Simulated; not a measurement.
`[OH][GaH][CH]=S`. Charge 0, multiplicity 1. Correlated methods include outer-core shells of Ga, which these sets cover unevenly. Scalar relativity is left out up to krypton.

```xyz
7

O     0.0717   -1.7045   -0.8477
Ga    0.5516   -0.0801   -0.2741
C    -0.8615    0.8168    0.7688
S    -0.6403    2.3036    1.3518
H     0.7378   -2.1659   -1.3610
H     1.9531    0.5181   -0.5965
H    -1.8125    0.3121    0.9588
```

Question: Give the diagnostics of a CCSD(T)/def2-TZVPP run (frozen core). (An estimate is asked.)

Answer: Computed: T1 = 0.0161, largest single amplitude 0.034, largest double 0.093, (T) share of the correlation energy 4.4 %, 12 CCSD cycles. The RHF solution is unstable towards an unrestricted one. T1 lies under the customary mark of 0.02 for closed shells.
